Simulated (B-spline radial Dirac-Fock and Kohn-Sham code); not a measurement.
Cross section and asymmetry of the 6p1/2 subshell of Cf³⁺

System: the Cf³⁺ ion, configuration [Rn] 5f9. The computed 6p1/2 threshold is 67.77 eV; without correlation, outer thresholds are uncertain by 1 to 2 eV. With an open shell the threshold is an average over the terms of the final ion.

These are calculated numbers from a B-spline atomic structure program; the model is Dirac-Hartree-Slater photoionisation with all multipoles and Dirac-Fock thresholds. Interchannel coupling and autoionising resonances are not included, so magnitudes near threshold are approximate.

| kinetic energy (eV) | σ (Mb) | β |
| --- | --- | --- |
| 1.5 | 1.64 | 1.94 |
| 2.3 | 1.58 | 1.95 |
| 3.7 | 1.49 | 1.95 |
| 5.7 | 1.36 | 1.95 |
| 9.0 | 1.19 | 1.94 |
| 14.0 | 0.970 | 1.91 |
| 21.9 | 0.727 | 1.86 |
| 34.2 | 0.485 | 1.76 |
| 53.5 | 0.282 | 1.60 |
| 83.7 | 0.143 | 1.32 |
| 130.9 | 0.0644 | 0.92 |
| 204.6 | 0.0277 | 0.45 |
| 319.9 | 0.0123 | 0.04 |

The cross section shows no minimum in this range. It is largest at the lowest energy, 1.64 Mb. β ranges from 0.00 (at 400.0 eV) to 1.95.
